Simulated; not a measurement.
Results of a calculation; reference values are marked as such.
Ionisation ladder of hafnium, from Hf22+ to Hf43+. Each ion is in the ground configuration listed by NIST, and IE = E(next ion) - E(this ion). Code: a radial shooting solver on a logarithmic mesh with Libxc functionals. Model: non-relativistic Kohn-Sham, TPSS, spin-polarised, spherical densities, point nucleus; open shells are filled with parallel spins first (spin-orbit coupling, left out, can overturn this in heavy ions); meta-GGA in the generalised Kohn-Sham scheme; relativity is left out, which matters for an element this heavy.

species,configuration,E (hartree),"IE, Delta-SCF (eV)","IE, NIST (eV)",kind,error (eV)
Hf22+,[Kr] 4d10 4f4,-14128.8407,636.86,650,theory,-13.1
Hf23+,[Kr] 4d10 4f3,-14105.4363,682.11,690,theory,-7.9
Hf24+,[Kr] 4d10 4f2,-14080.3691,728.38,730,theory,-1.6
Hf25+,[Kr] 4d10 4f1,-14053.6017,775.62,772,theory,+3.6
Hf26+,[Kr] 4d10,-14025.0983,1009.9,1002,theory,+7.9
Hf27+,[Kr] 4d9,-13987.9853,1056.3,1047,theory,+9.3
Hf28+,[Kr] 4d8,-13949.1667,1103.2,1094,theory,+9.2
Hf29+,[Kr] 4d7,-13908.6265,1150.4,1146,theory,+4.4
Hf30+,[Kr] 4d6,-13866.3509,1197.9,1195,theory,+2.9
Hf31+,[Kr] 4d5,-13822.3283,1259.5,1245,theory,+14.5
Hf32+,[Kr] 4d4,-13776.0424,1309.1,1311,theory,-1.9
Hf33+,[Kr] 4d3,-13727.9334,1359.1,1362,theory,-2.9
Hf34+,[Kr] 4d2,-13677.9865,1409.5,1417,theory,-7.5
Hf35+,[Kr] 4d1,-13626.1885,1460.2,1467,theory,-6.8
Hf36+,[Kr],-13572.5288,1655.2,1669,theory,-13.8
Hf37+,[Ar] 3d10 4s2 4p5,-13511.6997,1704.2,1719,theory,-14.8
Hf38+,[Ar] 3d10 4s2 4p4,-13449.0707,1752.4,1776,theory,-23.6
Hf39+,[Ar] 3d10 4s2 4p3,-13384.6727,1817.1,1827,theory,-9.9
Hf40+,[Ar] 3d10 4s2 4p2,-13317.8939,1867.4,1963,theory,-95.6
Hf41+,[Ar] 3d10 4s2 4p1,-13249.2689,1916.7,2022,theory,-105.3
Hf42+,[Ar] 3d10 4s2,-13178.8307,2044.9,2159,theory,-114.1
Hf43+,[Ar] 3d10 4s1,-13103.6813,2100.2,2219,semi-emp.,-118.7

Reference values: NIST Atomic Spectra Database (exp. = measured, semi-emp. = semi-empirical, theory = theoretical value adopted there). The ionisation energy per charge of the ion left behind rises most, in proportion, at Hf26+ ([Kr] 4d10), from 29.831 to 37.404 eV. Relativity is left out here, which matters for elements this heavy. Open shells are spherical and high-spin; term and fine-structure splittings are not resolved.

Timing: 23 timed runs behind this needed 0.12 to 0.18 s of wall time each (median 0.15 s), on one thread (processor not recorded).
